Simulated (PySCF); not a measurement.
Spectrum to structure. Level of theory: TDDFT CAM-B3LYP/def2-SVPD, vertical, gas phase, core orbitals frozen in the response (PySCF). Geometries: GFN2-xTB, one conformer each.

| state | E (eV) | λ (nm) | f |
| --- | --- | --- | --- |
| S1 | 5.37 | 230.8 | 0.0077 |
| S2 | 6.17 | 201.0 | 0.044 |
| S3 | 6.39 | 194.1 | 0.035 |
| S4 | 6.50 | 190.6 | 0.017 |
| S5 | 6.80 | 182.3 | 0.019 |
| S6 | 6.96 | 178.2 | 0.024 |
| S7 | 7.26 | 170.9 | 0.0042 |
| S8 | 7.44 | 166.6 | 0.100 |

Triplets computed (Tamm–Dancoff): 4.86, 5.55, 6.03 eV.

Question: Which candidate is it? All have the formula CH10N2OSi2.
A. `N([SiH3])[Si@H](NC)O`
B. `CN([SiH3])[Si@@H](N)O`
C. `CO[Si@@H](N)[SiH2]N`
D. `N[Si](O)(N)C[SiH3]`
E. `N[SiH]([SiH2]OC)N`

Answer: E. Its S1, at 5.37 eV, is the lowest among the candidates; the nearest of the others has S1 at 5.89 eV. S1 is HOMO→LUMO (96%). Löwdin shares by element: HOMO nitrogen 35% or more, silicon 30%, oxygen 12% (atoms not listed hold the other 23%); LUMO silicon 51%, hydrogen 8% or more, oxygen 6% (atoms not listed hold the other 35%). At the same level the other candidates give, for their lowest levels:
- `CO[Si@@H](N)[SiH2]N`: 5.89 eV (f 0.008); 6.22 eV (f 0.009); 6.51 eV (f 0.024); 6.87 eV (f 0.012); 7.03 eV (f 0.010); T1 5.51 eV; HOMO -8.49, LUMO 0.67 eV
- `CN[Si@H](O)N[SiH3]`: 6.10 eV (f 0.002); 6.50 eV (f 0.011); 6.88 eV (f 0.007); 7.15 eV (f 0.056); 7.33 eV (f 0.004); T1 5.87 eV; HOMO -8.30, LUMO 0.89 eV
- `N[Si](N)(O)C[SiH3]`: 6.52 eV (f 0.026); 6.95 eV (f 0.068); 7.59 eV (f 0.032); 7.85 eV (f 0.023); 8.03 eV (f 0.014); T1 6.25 eV; HOMO -8.83, LUMO 0.72 eV
- `CN([SiH3])[Si@@H](N)O`: 6.24 eV (f 0.003); 6.70 eV (f 0.002); 6.92 eV (f 0.043); 6.99 eV (f 0.005); 7.20 eV (f 0.024); T1 6.02 eV; HOMO -8.25, LUMO 0.97 eV

Shape of the structure used: `[CH3:1][O:2][SiH2:3][SiH:4]([NH2:5])[NH2:6]`: C1–O2–Si3–Si4 54°, O2–Si3–Si4–N5 133°, H–N5–Si4–Si3 -69°, H–N5–Si4–Si3 66°, H–N6–Si4–Si3 -38°, H–N6–Si4–Si3 -175°.

Without π bonds the low states are Rydberg-like; a valence basis with one diffuse set may place them up to an eV too high.

Cost: 5 timed runs behind this (TDDFT CAM-B3LYP/def2-SVPD; inputs of 16 atoms) needed 32 to 77 s of wall time each (median 40 s), on one thread of Arm Neoverse N1 or Arm Neoverse V2. The hosts were shared with other jobs.
